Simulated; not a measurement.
PBE exchange is replaced step by step with exact exchange (0 % is PBE, 25 % PBE0; no dispersion term), basis def2-TZVP. System: Au(CO)(CN) (AuC₂NO). Total charge 0; singlet. Geometry: PBE-D4/def2-SVP.

Geometry of the singlet:

```xyz
5

Au   -0.024    0.002   -0.002
C    -1.951    0.140   -0.178
O    -3.089    0.221   -0.280
C     1.947   -0.140    0.177
N     3.117   -0.223    0.283
```

In the def2 sets Au takes a core potential; there is no spin–orbit coupling.

```
exact exchange (%)  HOMO (eV)  LUMO (eV)  gap (eV)
                 5      -7.99      -3.78      4.22
                10      -8.22      -3.60      4.63
                15      -8.45      -3.41      5.04
                25      -8.92      -3.05      5.87
                35      -9.40      -2.68      6.72
                50     -10.13      -2.13      8.00
```

(1) Fit a straight line to the column «gap (eV)» against the share of exact exchange and predict its value at 0 %.

## Answers

(1) With x = exact exchange (%) and y = gap (eV): mean x = 23.33, mean y = 5.747; Σ(x − x̄)(y − ȳ) = 120.4, Σ(x − x̄)² = 1433; slope b = 0.08402, intercept a = ȳ − b·x̄ = 3.787. The residuals of the fitted rows reach 0.02. At x = 0 the line gives 3.787 + (0.08402 × 0) = 3.79; the run gave 3.81, 0.02 more than the line.

Run times: 7 timed runs behind this (inputs of 5 atoms) needed 0.9 to 1.6 s of wall time each (median 1.3 s), on 4 threads of AMD EPYC 7B13. Among them: PBE-D4/def2-TZVP single point, 0.9 s. Launch command: `dft run in.yaml --threads 4 --pin off --events-out ev --progress --plain --max-ram 3916MiB`. The hosts were shared, and the program was a development build.
